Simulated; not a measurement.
Values are calculated unless marked as measured or tabulated.
Hs, configuration [Rn] 5f14 6d6 7s2 (the NIST ground configuration).

Code: a radial shooting solver on a logarithmic mesh with Libxc functionals. Model: Dirac Kohn-Sham, SOGGA, spin-unpolarised, spherical densities, point nucleus; open shells are shared between the two j in proportion to 2j + 1.

Energy parts (hartree):
| part | energy |
|---|---|
| total | -42954.1070 |
| kinetic | 59987.4926 |
| electron-nucleus | -117790.3487 |
| Hartree | 15492.5744 |
| exchange-correlation | -643.8252 |

Orbitals (lengths in bohr, moments of r in powers of bohr):
| orbital | occ. | eigenvalue (hartree) | <r^2> | <r^4> | <r> | small-component weight |
|---|---|---|---|---|---|---|
| 1s1/2 | 2 | -6410.619 | 0.0001582 | 7.722e-08 | 0.01045 | 1.90e-01 |
| 2s1/2 | 2 | -1279.635 | 0.002268 | 9.528e-06 | 0.04297 | 4.63e-02 |
| 2p1/2 | 2 | -1238.262 | 0.001495 | 5.142e-06 | 0.03383 | 4.65e-02 |
| 2p3/2 | 4 | -912.5743 | 0.002648 | 0.00001386 | 0.04656 | 3.59e-02 |
| 3s1/2 | 2 | -338.8638 | 0.01493 | 0.0003425 | 0.1135 | 1.62e-02 |
| 3p1/2 | 2 | -320.4603 | 0.01318 | 0.0002819 | 0.1056 | 1.61e-02 |
| 3p3/2 | 4 | -242.3338 | 0.01918 | 0.0005766 | 0.1283 | 1.30e-02 |
| 3d3/2 | 4 | -215.8972 | 0.01409 | 0.0003498 | 0.1095 | 1.29e-02 |
| 3d5/2 | 6 | -202.0052 | 0.01562 | 0.0004211 | 0.1158 | 1.22e-02 |
| 4s1/2 | 2 | -94.51172 | 0.06742 | 0.006506 | 0.2439 | 6.23e-03 |
| 4p1/2 | 2 | -85.93449 | 0.06602 | 0.006384 | 0.2403 | 6.11e-03 |
| 4p3/2 | 4 | -64.00625 | 0.09061 | 0.01187 | 0.2823 | 4.91e-03 |
| 4d3/2 | 4 | -51.30112 | 0.08664 | 0.01142 | 0.2742 | 4.68e-03 |
| 4d5/2 | 6 | -47.64339 | 0.09375 | 0.01331 | 0.2856 | 4.43e-03 |
| 4f5/2 | 6 | -30.92512 | 0.08154 | 0.01130 | 0.2656 | 4.08e-03 |
| 4f7/2 | 8 | -29.86615 | 0.08471 | 0.01213 | 0.2709 | 3.97e-03 |
| 5s1/2 | 2 | -23.41973 | 0.2652 | 0.09786 | 0.4867 | 2.30e-03 |
| 5p1/2 | 2 | -19.73910 | 0.2786 | 0.1096 | 0.4977 | 2.18e-03 |
| 5p3/2 | 4 | -13.65243 | 0.3811 | 0.2053 | 0.5825 | 1.70e-03 |
| 5d3/2 | 4 | -8.47730 | 0.4398 | 0.2857 | 0.6226 | 1.46e-03 |
| 5d5/2 | 6 | -7.60383 | 0.4781 | 0.3382 | 0.6493 | 1.36e-03 |
| 5f5/2 | 6 | -1.63886 | 0.7413 | 0.9761 | 0.7940 | 9.11e-04 |
| 5f7/2 | 8 | -1.47400 | 0.7820 | 1.097 | 0.8148 | 8.71e-04 |
| 6s1/2 | 2 | -3.84554 | 1.172 | 1.946 | 1.025 | 6.29e-04 |
| 6p1/2 | 2 | -2.62206 | 1.387 | 2.808 | 1.112 | 5.32e-04 |
| 6p3/2 | 4 | -1.49643 | 2.098 | 6.573 | 1.366 | 3.54e-04 |
| 6d3/2 | 2.4 | -0.23200 | 4.651 | 41.22 | 1.983 | 1.67e-04 |
| 6d5/2 | 3.6 | -0.16148 | 5.684 | 64.88 | 2.179 | 1.38e-04 |
| 7s1/2 | 2 | -0.28501 | 8.686 | 119.8 | 2.766 | 8.12e-05 |

The highest occupied level is 6d5/2 at -4.394 eV. For comparison, the ionisation energy in NIST's Atomic Spectra Database is 7.6 eV (semi-empirical). In exact Kohn-Sham theory the highest level is minus the ionisation energy, but local and semilocal functionals leave it too shallow, through self-interaction and a potential that decays too fast; potentials with the right tail come closer. The density falls to 0.001 e/bohr^3 at r = 4.62 bohr. Summed over all electrons, <r^2> = 83.46 bohr^2, which gives a Langevin (diamagnetic) susceptibility term of -66.1 x 10^-6 cm^3/mol.

Beside tabulated values, note that spin-unpolarised runs miss the spin-polarisation part of the exchange energy of open shells.

The calculation behind this needed 0.32 s on one thread of Arm Neoverse N1. The host was shared with other jobs.
